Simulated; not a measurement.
Values are calculated unless marked as measured or tabulated.
Correlation energies from several functionals, in hartree. Species: Fm22+ [Xe] 4f14 5d10; Ra [Rn] 7s2; Pb2+ [Hg]; He [He]; Tl3+ [Xe] 4f14 5d10. Code: a radial shooting solver on a logarithmic mesh with Libxc functionals. Model: non-relativistic Kohn-Sham, LDA (Slater exchange, Perdew-Wang correlation), spin-polarised, spherical densities, point nucleus. Every spin shell is full or empty, so the densities are truly spherical. Functionals are evaluated on that one density, not self-consistently.

functional    Fm22+       Ra     Pb2+         He     Tl3+
PW92        -9.1780  -9.1831  -8.4606   -0.11108  -8.3068
VWN5        -9.2123  -9.2191  -8.4950   -0.11146  -8.3408
Wigner      -4.3102  -4.7338  -4.3464  -0.095367  -4.2509
PBE         -5.2791  -5.4260  -4.9789  -0.041053  -4.8926
PBEsol      -5.9002  -6.0712  -5.5708  -0.051556  -5.4693
LYP         -4.5039  -4.7569  -4.3968  -0.043517  -4.3066
P86         -5.9965  -6.1078  -5.5922  -0.043080  -5.4869
PW91        -5.7059  -5.8186  -5.3422  -0.044893  -5.2492
AM05        -8.6892  -8.6624  -7.9774  -0.096619  -7.8348
OP (B88)    -4.4895  -4.6612  -4.3142  -0.050864  -4.2395
B95         -6.8456  -6.7585  -6.1950  -0.041410  -6.0840

Timing: 5 timed runs behind this took 0.07 to 0.26 s of wall time each (median 0.24 s), on one thread (processor not recorded).
